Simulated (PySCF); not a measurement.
Computed with core-valence-separated Tamm–Dancoff BHandHLYP/aug-pcX-1 (pcseg-1 on H, def2-SVPD on Si) in PySCF, non-relativistic, gas phase, PBE0-D3(BJ)/def2-SVP geometry. The energies are unshifted.

Main lines of an unknown, eV (oscillator strength): C K: 285.1 (0.005), 285.5 (0.004), 285.7 (0.031), 285.9 (0.030), 286.4 (0.018); O K: 532.2 (0.005), 533.4 (0.014), 533.7 (0.026), 534.1 (0.018). Listed: the first five lines at most of each edge with a tenth or more of its strongest line's intensity; roots within 0.03 eV on the same or equivalent atoms are summed. Only the lowest roots were sought, and the top ones are left out.

Problem. Which candidate gives them?
A. `[SiH3]C[SiH2]O[SiH3]`
B. `[SiH3]O[SiH2][SiH2]C`

Solution. A. 

- `[SiH3]C[SiH2]O[SiH3]`: C K: 285.1 (0.005), 285.5 (0.004), 285.7 (0.031), 285.9 (0.030), 286.4 (0.018); O K: 532.2 (0.005), 533.4 (0.014), 533.7 (0.026), 534.1 (0.018). First C line listed at 285.1 eV, hole on the sp3 carbon bound to silicon; first O line listed at 532.2 eV, hole on the siloxane oxygen.
- `C[SiH2][SiH2]O[SiH3]`: C K: 285.8 (0.029), 286.0 (0.032), 286.0 (0.034); O K: 531.9 (0.005), 533.4 (0.027), 533.6 (0.013), 534.0 (0.012), 534.2 (0.006). First C line listed at 285.8 eV, hole on the Si-methyl carbon; first O line listed at 531.9 eV, hole on the siloxane oxygen.

One conformer each; other structures than these candidates weren't tested.

The values belong to the conformer `[SiH3:1][CH2:2][SiH2:3][O:4][SiH3:5]`: Si1–C2–Si3–O4 176°, C2–Si3–O4–Si5 174°.

Run times: of two timed runs behind this (inputs of 15 atoms), the shorter took 9.9 s of wall time and the longer 29 s, on one thread of Arm Neoverse V2 (where recorded). Some hosts were shared with other jobs.
